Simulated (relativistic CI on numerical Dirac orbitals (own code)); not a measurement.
# Md⁹⁷⁺: computed level list

These numbers are calculated, not measured: Dirac-Coulomb-Breit CI, separate exchange-only KLI orbitals for each configuration, model QED, unscaled Slater integrals (own radial code, finite nucleus).

Configurations in the expansion (outside the closed core 1s2): 2s², 2s2p, 2p², 2p3s, 2p3p, 2s3s, 2s3p, 2s3d, 2s4s, 2s4p, 2s4d, 2s4f, 2s5s, 2s5p, 3s², 2s5d, 2s5f, 2s5g, 3s3p, 3p². Levels of other configurations are missing.

```tsv
No.	Configuration	Term	J	E (eV)	%	Landé g
1	2s²	¹S	0	0.0	99	
2	2s2p	³P°	0	306.7	100	
3	2s2p	³P°	1	348.0	68	1.232
4	2p²	³P	0	837.1	66	
5	2s2p	³P°	2	6906.2	100	1.420
6	2s2p	¹P°	1	7048.2	68	1.099
7	2p²	³P	1	7359.7	100	1.439
8	2p²	¹D	2	7373.2	66	1.088
9	2p²	³P	2	13992.9	66	1.260
10	2p²	¹S	0	14099.0	67	
11	2s3s	³S	1	23658.5	100	1.925
12	2s3s	¹S	0	23722.1	99	
13	2s3p	³P°	1	23789.5	66	1.257
14	2s3p	³P°	0	23795.0	100	
15	2p3s	³P°	0	24023.5	100	
16	2p3s	³P°	1	24026.6	66	1.258
17	2p3p	³D	1	24094.8	74	0.589
18	2p3p	³P	0	24198.6	66	
19	2s3p	³P°	2	25754.1	100	1.450
20	2s3p	¹P°	1	25765.6	67	1.153
21	2s3d	³D	1	25798.9	100	0.487
22	2s3d	³D	2	25802.4	63	1.054
23	2p3p	³D	2	26097.2	50	1.115
24	2p3p	³P	1	26100.2	49	1.486
25	2s3d	³D	3	26250.4	100	1.291
26	2s3d	¹D	2	26275.0	62	1.046
27	2p3s	³P°	2	30690.6	100	1.436
28	2p3s	¹P°	1	30705.6	67	1.088
29	2p3p	³D	2	30802.1	49	1.103
30	2p3p	³P	1	30803.2	50	1.419
31	2s4s	³S	1	31598.5	100	1.935
32	2s4s	¹S	0	31620.2	100	
33	2s4p	³P°	1	31648.9	67	1.268
34	2s4p	³P°	0	31650.4	100	
35	2s4p	³P°	2	32462.9	100	1.460
36	2s4p	¹P°	1	32466.8	67	1.171
37	2s4d	³D	1	32480.3	100	0.504
38	2s4d	³D	2	32481.8	62	1.064
39	2s4d	³D	3	32673.4	100	1.302
40	2s4d	¹D	2	32681.8	62	1.062
41	2s4f	³F°	3	32683.5	58	1.016
42	2s4f	³F°	2	32685.0	100	0.664
43	2p3p	³D	3	32743.7	100	1.282
44	2p3p	¹P	1	32746.1	55	1.286
45	2s4f	³F°	4	32774.1	100	1.223
46	2s4f	¹F°	3	32776.4	58	1.030
47	2p3p	³P	2	32794.0	66	1.280
48	2p3p	¹S	0	32840.1	67	
49	2s5s	³S	1	35132.8	100	1.940
50	2s5s	¹S	0	35143.3	100	
51	2s5p	³P°	1	35157.3	67	1.272
52	2s5p	³P°	0	35158.1	100	
53	2s5p	³P°	2	35567.3	100	1.465
54	2s5p	¹P°	1	35569.0	67	1.179
55	2s5d	³D	1	35576.0	100	0.512
56	2s5d	³D	2	35576.7	62	1.068
57	2s5d	³D	3	35675.1	100	1.307
58	2s5d	¹D	2	35679.2	62	1.068
59	2s5f	³F°	3	35680.1	58	1.021
60	2s5f	³F°	2	35680.8	100	0.672
61	2s5f	³F°	4	35726.7	100	1.228
62	2s5g	³G	4	35727.5	56	1.005
63	2s5f	¹F°	3	35728.0	58	1.037
64	2s5g	³G	3	35728.1	100	0.751
65	2s5g	³G	5	35755.0	100	1.180
66	2s5g	¹G	4	35755.4	56	1.022
```

Energies count from the lowest computed level; ° marks odd parity.

The mean weight of the leading LS term, summed over parents, in these 66 levels is 80 %, and that of the leading jj configuration (from the same eigenvectors) 100 %, so jj coupling describes them better and the LS labels are nominal.

At this charge energies of transitions that change n are usually good to better than 1 %, and those within a shell (Δn = 0) to a few per cent.

LS names give the leading component of a level, which can be under half, so a name can repeat, a term be missing and a line seem to break the LS rules.

The calculation behind this took 1.5 s on one thread (processor not recorded).
